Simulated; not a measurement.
Neutral copernicium, 112 electrons, occupied as [Rn] 5f14 6d10 7s2 (a chosen configuration; the ground configuration is not known).

Calculated with a radial shooting solver on a logarithmic mesh with Libxc functionals: scalar-relativistic Kohn-Sham, BLYP, spin-unpolarised, spherical densities, point nucleus.

Energy parts (Ry):
part                        energy
total                  -94143.9129
kinetic                127161.2489
electron-nucleus      -253388.6154
Hartree                 33456.9521
exchange-correlation    -1373.4985

Orbitals (lengths in bohr, moments of r in powers of bohr):
| orbital | occ. | eigenvalue (Ry) | <r> |
|---|---|---|---|
| 1s | 2 | -14245.01 | 0.009712 |
| 2s | 2 | -2901.007 | 0.04088 |
| 2p | 6 | -2159.513 | 0.04156 |
| 3s | 2 | -776.3612 | 0.1070 |
| 3p | 6 | -579.0647 | 0.1173 |
| 3d | 10 | -463.2345 | 0.1083 |
| 4s | 2 | -221.2424 | 0.2284 |
| 4p | 6 | -157.6237 | 0.2578 |
| 4d | 10 | -113.5641 | 0.2663 |
| 4f | 14 | -72.64840 | 0.2528 |
| 5s | 2 | -57.06303 | 0.4510 |
| 5p | 6 | -35.96281 | 0.5247 |
| 5d | 10 | -19.94161 | 0.5922 |
| 5f | 14 | -5.30255 | 0.7098 |
| 6s | 2 | -10.09483 | 0.9222 |
| 6p | 6 | -4.47619 | 1.166 |
| 6d | 10 | -0.57841 | 1.759 |
| 7s | 2 | -0.68724 | 2.453 |

The highest occupied level is 6d at -7.870 eV. The density falls to 0.001 e/bohr^3 at r = 4.31 bohr.

Cost: the calculation behind this needed 0.29 s of wall time on one thread (processor not recorded).
